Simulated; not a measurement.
Reactions of CH5NOSn, SMILES `N[C](=O)[SnH3]`.

Computed with an electronic-structure code on PBE0-D4/def2-TZVP structures; ΔE is electronic, products minus reactants. CCSD(T)/CBS is the MP2 limit (def2-TZVPP, def2-QZVPP) plus CCSD(T) − MP2 in def2-TZVPP, frozen cores. Elements past krypton have def2 core potentials. For Ge, Sn outer-core shells are correlated without core-valence functions, which leaves a few kJ/mol of doubt a bond. Scalar relativity is left out up to krypton. Each species was taken in one conformer, which may not be the lowest.

Task: Order these by ΔE at CCSD(T)/CBS, lowest first. (Estimate.)
A. `N[C](=O)[SnH3]` + `[CH3][Al]([OH])[SiH3]` → `[OH][Al]([SiH3])[SnH3]` + `CC(N)=O`
B. `N[C](=O)[SnH3]` + `CC[SiH2]C` → `CC[SiH2][SnH3]` + `CC(N)=O`
C. `N[C](=O)[SnH3]` + `[Cl][GeH3]` → `N[C](=O)[GeH2][Cl]` + `[SnH4]`

Result: A (-50.3 kJ/mol), B (-36.0 kJ/mol), C (-12.6 kJ/mol).

Largest T1 diagnostic: 0.016, for `N[C](=O)[SnH3]`.

Wall-clock times of runs on species here: CCSD(T)/def2-TZVPP single point (9 runs), 3.7 s to 4.5 min each. They ran on 2 to 4 threads of various AMD EPYC, Arm Neoverse and Intel Xeon processors (where recorded), plus one NVIDIA H100 GPU for one of the runs. Some shared hosts and GPUs; development build.
